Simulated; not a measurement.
Tc+, 42 electrons, occupied as [Kr] 4d5 6s1 (not the ground configuration).

Method: Dirac Kohn-Sham, PBE, spin-unpolarised, spherical densities, point nucleus; open shells are shared between the two j in proportion to 2j + 1; computed with a radial shooting solver on a logarithmic mesh with Libxc functionals.

Energy parts (eV):
part                       energy
total                 -116618.689
kinetic                121140.304
electron-nucleus      -281332.628
Hartree                 47061.427
exchange-correlation    -3487.791

Orbitals (lengths in bohr, moments of r in powers of bohr; <r^-3> diverges for s and p1/2; r(max) is where P^2 peaks):
orbital  occ.  eigenvalue (eV)  <r^-3>     <r^2>   r(max)      <r>
1s1/2       2        -20870.01       -  0.001586  0.02228  0.03428
2s1/2       2        -2986.810       -   0.02632   0.1263   0.1492
2p1/2       2        -2755.042       -   0.01983  0.09814   0.1271
2p3/2       4        -2636.784    2594   0.02119   0.1020   0.1318
3s1/2       2        -529.8827       -    0.1975   0.3725   0.4152
3p1/2       2        -440.8215       -    0.1948   0.3595   0.4090
3p3/2       4        -421.0472   439.8    0.2048   0.3689   0.4196
3d3/2       4        -263.5401   64.95    0.1892   0.3099   0.3970
3d5/2       6        -259.7393   61.77    0.1924   0.3126   0.4005
4s1/2       2         -84.9715       -     1.268   0.9499    1.058
4p1/2       2         -58.9848       -     1.518    1.007    1.151
4p3/2       4         -56.0409   65.55     1.597    1.032    1.181
4d3/2       2         -18.1357   5.384     3.133    1.258    1.617
4d5/2       3         -17.8299   5.080     3.197    1.269    1.634
5s1/2       0         -14.1250       -     9.537    2.535    2.903
5p1/2       0          -9.2980       -     14.72    3.039    3.591
5p3/2       0          -9.0244   6.099     15.50    3.119    3.685
6s1/2       1          -4.9831       -     49.98    6.446    6.717
5d3/2       0          -4.1618  0.3124     43.30    5.685    6.216
5d5/2       0          -4.1440  0.3002     43.65    5.714    6.242

The highest occupied level is 6s1/2 at -4.983 eV. The configuration is held as typed, so some empty levels lie below it. The density falls to 0.001 e/bohr^3 at r = 3.57 bohr. Summed over all electrons, <r^2> = 81.49 bohr^2, which gives a Langevin (diamagnetic) susceptibility term of -64.5 x 10^-6 cm^3/mol.

Time and hardware: the calculation behind this took 0.21 s on one thread of Arm Neoverse N1. The host was shared with other jobs.
